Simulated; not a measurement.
Start from `CB(Cl)Br` and change one atom or group to get `CB(O)Br`.

PBE0-D4/def2-TZVP geometries, multiplicity 1. Each molecule was computed in one conformer, which needn't be the lowest.

Scalar relativity is left out up to krypton. Spin–orbit coupling is left out; it splits and shifts lone-pair levels of the heavy atoms by tenths of an eV.

```json
{"property": "HOMO energy (ωB97M-V/def2-TZVPP) / eV", "`CB(Cl)Br`": "-10.61"}
{"property": "size of the dipole moment (B3LYP/def2-TZVPP) / D", "`CB(Cl)Br`": "1.41"}
{"property": "size of the dipole moment (ωB97M-V/def2-TZVPP) / D", "`CB(Cl)Br`": "1.44"}
{"property": "size of the dipole moment (PBE/def2-TZVPP) / D", "`CB(Cl)Br`": "1.35"}
{"property": "LUMO energy (B3LYP/def2-TZVPP) / eV", "`CB(Cl)Br`": "-1.56"}
{"property": "LUMO energy (PBE0/def2-TZVPP) / eV", "`CB(Cl)Br`": "-1.39"}
```

Q: What does the change do to each property? (Best estimate.)

A: The calculation gave: 
```tsv
property	`CB(O)Br`	shift
HOMO energy (ωB97M-V/def2-TZVPP) / eV	-10.55	0.06
size of the dipole moment (B3LYP/def2-TZVPP) / D	0.72	-0.69
size of the dipole moment (ωB97M-V/def2-TZVPP) / D	0.76	-0.68
size of the dipole moment (PBE/def2-TZVPP) / D	0.74	-0.61
LUMO energy (B3LYP/def2-TZVPP) / eV	-0.26	1.30
LUMO energy (PBE0/def2-TZVPP) / eV	-0.04	1.35
```

With PBE0 the HOMO rises by 0.08 eV and the LUMO rises by 1.35 eV, so the gap widens by about 1.27 eV. PBE moves the HOMO by 0.09 eV and ωB97M-V by 0.06 eV. Dipoles are sizes alone; their direction can turn.

B3LYP here is the variant with VWN-RPA as its local correlation; programs differ in this.

Positive LUMOs are unbound, so they and the gaps depend on the basis.

Wall-clock times of runs on species here (7 to 8 atoms): PBE0-D4/def2-TZVPP single point (2 runs), 2.4 to 4.9 s each; B97M-V/def2-TZVPP single point (2 runs), 6.5 to 13 s each; wB97M-V/def2-TZVPP single point (2 runs), 13 to 16 s each; PBE0-D4/def2-TZVP relaxation (2 runs), 20 to 39 s each; PBE0-D4/def2-TZVP vibrational analysis (2 runs), 96 s to 3.1 min each. They ran on 2 threads (processor not recorded). The program was a development build.
